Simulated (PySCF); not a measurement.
C₆H₄BrNO₂.
Cartesian coordinates in Å at the PBE0-D3(BJ)/def2-SVP level; atoms count from 1:
```
atom  x, y, z in Å
O1     3.0240    1.0499    0.4689
N2     2.3846    0.0314    0.3373
O3     2.8402   -1.0890    0.3495
C4     0.9312    0.1685    0.1448
C5     0.3717    1.4408    0.1343
C6    -1.0039    1.5521   -0.0454
C7    -1.7931    0.4147   -0.2092
C8    -1.1969   -0.8481   -0.1937
Br9   -2.2621   -2.3839   -0.4149
C10    0.1765   -0.9878   -0.0168
H11    1.0176    2.3088    0.2639
H12   -1.4722    2.5384   -0.0589
H13   -2.8717    0.5026   -0.3495
H14    0.6676   -1.9601    0.0009
```

Computed with PySCF 2.14.0, PBE0-D3(BJ)/def2-SVP geometry optimisation, gas phase.

Take the most abundant isotopes and a rigid rotor. 

Question: Give the principal moments of inertia and the rotational constants in MHz.

Answer: Ia = 237.27, Ib = 1043.11, Ic = 1280.38 u·Å²; 505379 MHz·u·Å²/I gives A = 2130, B = 484.5, C = 394.7 MHz.

Question: What kind of rotor is it?

Answer: An asymmetric top. Ray's parameter κ = (2B − A − C)/(A − C) = -0.897; −1 is the prolate and +1 the oblate limit.

Question: What does the inertial defect say?

Answer: Planar: Δ = Ic − Ia − Ib = 0.00 u·Å². For a rigid frame Δ = −2 Σ m c², so it vanishes when all atoms lie in the ab plane; here none is more than 0.01 Å from it.

Question: Which types of transition are allowed, and where do some lines up to J = 4 fall?

Answer: The dipole components are |μa| = 2.25 D, |μb| = 3.03 D, |μc| = 0.00 D; the mirror of this Cs structure is the ab plane, so μc vanishes by symmetry and there are no c-type lines. Intensities carry the squares of the components, which stand as 0.55 : 1.00 (a : b). Some lines, for components of 0.1 D or more:

```
type  branch         J(Ka,Kc)    MHz  lower level (cm⁻¹)
   b       Q  1(1,0) ← 1(0,1)   1735               0.029
   b       R  4(0,4) ← 3(1,3)   2045               0.223
   b       Q  4(1,3) ← 4(0,4)   2183               0.291
   b       R  1(1,1) ← 0(0,0)   2525               0.000
   a       R  3(0,3) ← 2(0,2)   2623               0.088
   a       R  3(2,1) ← 2(2,0)   2652               0.314
   a       R  4(3,1) ← 3(3,0)   3524               0.683
   a       R  4(1,3) ← 3(1,2)   3689               0.241
   b       R  3(1,3) ← 2(0,2)   4060               0.088
   b       Q  4(2,2) ← 4(1,3)   4682               0.364
   b       R  4(1,4) ← 3(0,3)   4767               0.175
   b       Q  3(2,2) ← 3(1,3)   5343               0.223
   b       R  2(2,0) ← 1(1,1)   6878               0.084
   b       R  3(2,2) ← 2(1,1)   7574               0.149
   b       Q  4(3,1) ← 4(2,2)   8411               0.520
   b       R  3(3,1) ← 2(2,0)  11088               0.314
   b       R  3(3,0) ← 2(2,1)  11092               0.314
   b       R  4(3,1) ← 3(2,2)  11978               0.401
```

Question: Estimate the classical rotational partition function at 25 K, 50 K and 100 K.

Answer: Point group Cs, symmetry number σ = 1; q = (√π/σ)·√((kT/h)³/(ABC)), k/h = 20836.6 MHz/K: 33000 at 25 K, 93400 at 50 K, 264000 at 100 K.

Stationary, but not proved a minimum. Constants of a rigid frame at the computed geometry: no zero-point averaging, no centrifugal distortion. Quadrupole hyperfine structure (14N, 79Br) is left out.

The PBE0-D3(BJ)/def2-SVP geometry optimisation behind this (14 atoms in its input) took 5.2 min on one thread of Arm Neoverse V1, with a peak memory of 0.78 GiB. The host was shared, so the time is rough.
